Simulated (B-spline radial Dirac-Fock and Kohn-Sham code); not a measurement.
**Elastic scattering of 52.6 eV electrons by atomic protactinium**

The computed values come from an atomic code on a B-spline grid: relativistic (Dirac) partial waves in the static field of the Dirac-Fock atom with Furness-McCarthy exchange, without polarisation or absorption potentials. Below a few hundred eV the neglected polarisation potential matters, most of all at small angles.

Input file task.json (cfg lists n, l and occupation; rrms is the nuclear radius in fm):

```json
{"items": [{
  "Z": 91,
  "q": 0,
  "cfg": [[1, 0, 2], [2, 0, 2], [2, 1, 6], [3, 0, 2], [3, 1, 6], [3, 2, 10], [4, 0, 2], [4, 1, 6], [4, 2, 10], [4, 3, 14], [5, 0, 2], [5, 1, 6], [5, 2, 10], [5, 3, 2], [6, 0, 2], [6, 1, 6], [6, 2, 1], [7, 0, 2]],
  "A": 231,
  "rrms": 5.6995,
  "do": "elastic",
  "energies": [[52.6, 0]],
  "theta": [5, 10, 15, 20, 25, 30, 35, 40, 45, 50, 55, 60, 65, 70, 75, 80, 85, 90, 95, 100, 105, 110, 115, 120, 125, 130, 135, 140, 145, 150, 155, 160, 165, 170, 175]
}]}
```

Run with: `python xray2_run.py task.json out`

```csv
θ (°),dσ/dΩ (Å²/sr),Sherman function
5,55.0,0.004
10,38.4,0.010
15,21.7,0.019
20,10.2,0.033
25,4.11,0.055
30,1.45,0.072
35,0.510,0.008
40,0.260,-0.240
45,0.203,-0.454
50,0.159,-0.564
55,0.100,-0.621
60,0.0588,-0.361
65,0.0581,0.391
70,0.0917,0.651
75,0.128,0.640
80,0.135,0.637
85,0.0993,0.709
90,0.0432,0.920
95,0.0117,0.002
100,0.0523,-0.778
105,0.188,-0.398
110,0.399,-0.241
115,0.626,-0.163
120,0.788,-0.119
125,0.816,-0.091
130,0.687,-0.072
135,0.441,-0.057
140,0.178,-0.037
145,0.0275,0.149
150,0.107,0.064
155,0.475,0.008
160,1.11,-0.002
165,1.88,-0.003
170,2.64,-0.003
175,3.19,-0.002
```

The total elastic cross section is 16.6 Å², the first transport cross section 5.73 Å² and the second, weighted with (3/2) sin²θ, 4.17 Å². The mean deflection is ⟨1 − cos θ⟩ = 0.345, and 18 % of the collisions scatter beyond 90°.

On this grid of angles the cross section has minima near 65°, 95°, 145°, from interference among the few low partial waves with large phase shifts.

Phase shifts modulo π (rad) for κ = −1 to −5: 0.588, 1.063, 1.124, 0.260, 1.079.
